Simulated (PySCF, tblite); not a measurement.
Isomers of C7H11NSi. Method: GFN2-xTB as coded in tblite; computed harmonic values from a numerical Hessian at the method's own geometry, unscaled. The method is semi-empirical: single wavenumbers can be off by several per cent or more. Modes of hydrogen on silicon can be 10 to 20 % off. One conformer each.

Electronic energies: PBE0/pcSseg-1 single points on the GFN2-xTB geometries (PySCF, gas phase).

```tsv
SMILES	electronic energy, lowest = 0 (kJ/mol)
C[SiH](C)CCC#CC#N	129.8
[H]/N=C/[C@H]1C[Si@](C)(C#C)C1	188.8
C#C[C@@](C)(C#CC)N[SiH3]	347.1
[H]/N=C\C=C1\CC=C[SiH2]C1	99.8
c1ccn(C2C[SiH2]C2)c1	62.4
C1=N[C@H]2[SiH2]CCCC2=C1	0.0
N#C[C@H]1C[Si@H](C2CC2)C1	121.7
C#C[C@@H]1CN(C)[SiH2]C1=C	215.5
```

Problem. How do GFN2-xTB zero-point energies change the relative energies?

Solution. 
| SMILES | ZPE (kJ/mol) | of it from modes above 1550 cm⁻¹ | electronic (kJ/mol) | with ZPE, lowest = 0 (kJ/mol) | lowest mode (cm⁻¹) | rings |
| --- | --- | --- | --- | --- | --- | --- |
| C1=N[C@H]2[SiH2]CCCC2=C1 | 420.2 | 198.8 | 0.0 | 0.0 | 103 | 2 |
| c1ccn(C2C[SiH2]C2)c1 | 417.5 | 201.8 | 62.4 | 59.7 | 26 | 2 |
| [H]/N=C\C=C1\CC=C[SiH2]C1 | 411.5 | 219.9 | 99.8 | 91.1 | 53 | 1 |
| N#C[C@H]1C[Si@H](C2CC2)C1 | 419.3 | 209.6 | 121.7 | 120.8 | 18 | 2 |
| C[SiH](C)CCC#CC#N | 406.6 | 221.0 | 129.8 | 116.1 | 32 | 0 |
| [H]/N=C/[C@H]1C[Si@](C)(C#C)C1 | 415.6 | 224.8 | 188.8 | 184.1 | 21 | 1 |
| C#C[C@@H]1CN(C)[SiH2]C1=C | 407.0 | 212.2 | 215.5 | 202.3 | 49 | 1 |
| C#C[C@@](C)(C#CC)N[SiH3] | 392.2 | 217.3 | 347.1 | 319.1 | 13 | 0 |

The zero-point energies span 28.0 kJ/mol, from `C#C[C@@](C)(C#CC)N[SiH3]` to `C1=N[C@H]2[SiH2]CCCC2=C1`. The lowest isomer stays, but the order above it changes.

Problem. And how do the electronic energies of GFN2-xTB itself compare?

Solution. `C1=N[C@H]2[SiH2]CCCC2=C1` 0.0; `c1ccn(C2C[SiH2]C2)c1` 14.5; `[H]/N=C\C=C1\CC=C[SiH2]C1` 165.5; `N#C[C@H]1C[Si@H](C2CC2)C1` 202.9; `C[SiH](C)CCC#CC#N` 262.0; `[H]/N=C/[C@H]1C[Si@](C)(C#C)C1` 338.8; `C#C[C@@H]1CN(C)[SiH2]C1=C` 153.4; `C#C[C@@](C)(C#CC)N[SiH3]` 236.8 kJ/mol, lowest = 0. Against the energies above, taken from the same isomer `C1=N[C@H]2[SiH2]CCCC2=C1`, the largest difference is 150.0 kJ/mol.

Problem. What do entropy and thermal enthalpy add at 298.15 K and 1 bar (rigid rotor, harmonic oscillator, one conformer each)?

Solution. 
```csv
SMILES,point group,symmetry number,S (J/(mol K)),H − H(0) (kJ/mol),ZPE + H − H(0) − TS (kJ/mol)
C1=N[C@H]2[SiH2]CCCC2=C1,C1,1,374.8,24.95,333.4
c1ccn(C2C[SiH2]C2)c1,Cs,1,395.6,26.04,325.6
[H]/N=C\C=C1\CC=C[SiH2]C1,C1,1,407.4,28.49,318.6
C[SiH](C)CCC#CC#N,C1,1,478.5,36.19,300.1
C#C[C@@H]1CN(C)[SiH2]C1=C,C1,1,420.1,30.79,312.5
```

Not tabulated: `N#C[C@H]1C[Si@H](C2CC2)C1` (lowest mode only 18 cm⁻¹); `[H]/N=C/[C@H]1C[Si@](C)(C#C)C1` (lowest mode only 21 cm⁻¹); `C#C[C@@](C)(C#CC)N[SiH3]` (lowest mode only 13 cm⁻¹).

Wall-clock times with 20 atoms in the input: PBE0/pcSseg-1 NMR shielding in PySCF (8 runs), 52 s to 3.1 min each. They ran on one thread of various Arm Neoverse and Intel Xeon processors. Each time covers all that its run computed. The hosts were shared with other jobs, which can slow a run.
